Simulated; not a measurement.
Valence configurations of Pa I (all share [Rn]). All-electron calculation, Dirac Kohn-Sham, LDA (Slater exchange, Perdew-Wang correlation), spin-unpolarised, spherical densities, point nucleus; open shells fill j = l - 1/2 first. Program: a radial shooting solver on a logarithmic mesh with Libxc functionals. Energies are relative to 5f2 6d1 7s2; eigenvalues in eV.

| valence | E (eV) | e(5f5/2) | e(6d3/2) | e(7p1/2) | e(7s1/2) |
|---|---|---|---|---|---|
| 5f2 6d1 7s2 | 0.000 | -2.527 | -2.691 | - | -4.259 |
| 5f2.5 6d0.5 7s2 | 0.297 | -1.353 | -2.353 | - | -4.095 |
| 5f2 6d0.5 7s2 7p0.5 | 0.602 | -3.533 | -3.395 | -2.019 | -4.763 |
| 5f1.5 6d1 7s2 7p0.5 | 0.912 | -4.912 | -3.792 | -2.091 | -4.937 |
| 5f2 7s2 7p1 | 1.381 | -4.573 | - | -2.364 | -5.256 |
| 5f2 6d2 7s1 | 1.666 | -1.655 | -2.163 | - | -3.918 |
| 5f1 6d1 7s2 7p1 | 2.859 | -7.505 | -4.960 | -2.509 | -5.606 |
| 5f2 6d0.5 7s1 7p1.5 | 3.405 | -4.464 | -4.122 | -2.453 | -5.316 |
| 6d1 7s2 7p2 | 10.214 | - | -7.415 | -3.301 | -6.898 |

NIST lists [Rn] 5f2 6d1 7s2 as the ground configuration; this level of theory agrees among the configurations tried. The energies are those of spherical spin-averaged densities, not of single terms. No valid solution was reached for [Rn] 5f3 6d1 7s1.

Run times: 10 timed runs behind this (1 unconverged or failed) lasted 0.2 to 2 s of wall time each (median 0.23 s), on one thread (processor not recorded).
